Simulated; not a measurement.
Start from `[SiH3]C[AsH][SiH3]` and change one atom or group to get `C[AsH][SiH3]`.

PBE0-D4/def2-TZVP geometries, multiplicity 1. Each molecule was computed in one conformer, which needn't be the lowest.

Scalar relativity is left out up to krypton.

```csv
property,`[SiH3]C[AsH][SiH3]`
HOMO energy (PBE0/def2-TZVPP) / eV,-7.17
HOMO–LUMO gap (PBE/def2-TZVPP) / eV,5.10
size of the dipole moment (B3LYP/def2-TZVPP) / D,0.79
size of the dipole moment (ωB97M-V/def2-TZVPP) / D,0.84
HOMO–LUMO gap (B3LYP/def2-TZVPP) / eV,6.55
HOMO–LUMO gap (PBE0/def2-TZVPP) / eV,6.94
```

Q: Give the same properties after the change, and the shifts. (Best estimate.)

A: The calculation gave: 
```csv
property,`C[AsH][SiH3]`,shift
HOMO energy (PBE0/def2-TZVPP) / eV,-7.04,0.13
HOMO–LUMO gap (PBE/def2-TZVPP) / eV,5.29,0.19
size of the dipole moment (B3LYP/def2-TZVPP) / D,0.90,0.11
size of the dipole moment (ωB97M-V/def2-TZVPP) / D,0.89,0.05
HOMO–LUMO gap (B3LYP/def2-TZVPP) / eV,6.72,0.17
HOMO–LUMO gap (PBE0/def2-TZVPP) / eV,7.13,0.19
```

With PBE0 the HOMO rises by 0.13 eV and the LUMO rises by 0.32 eV, so the gap widens by about 0.19 eV. PBE moves the HOMO by 0.14 eV and ωB97M-V by 0.13 eV. Dipoles are sizes alone; their direction can turn.

B3LYP here is the variant with VWN-RPA as its local correlation; programs differ in this.

Positive LUMOs are unbound, so they and the gaps depend on the basis.

Wall-clock times of runs on species here (10 to 13 atoms): PBE0-D4/def2-TZVPP single point (2 runs), 1.9 to 6 s each; B97M-V/def2-TZVPP single point, 5.5 s; wB97M-V/def2-TZVPP single point (2 runs), 7.5 to 20 s each; PBE0-D4/def2-TZVP relaxation (2 runs), 11 to 89 s each; PBE0-D4/def2-TZVP vibrational analysis, 80 s. They ran on 4 threads of Arm Neoverse V1 or Arm Neoverse V2. The hosts were shared with other jobs. The program was a development build.
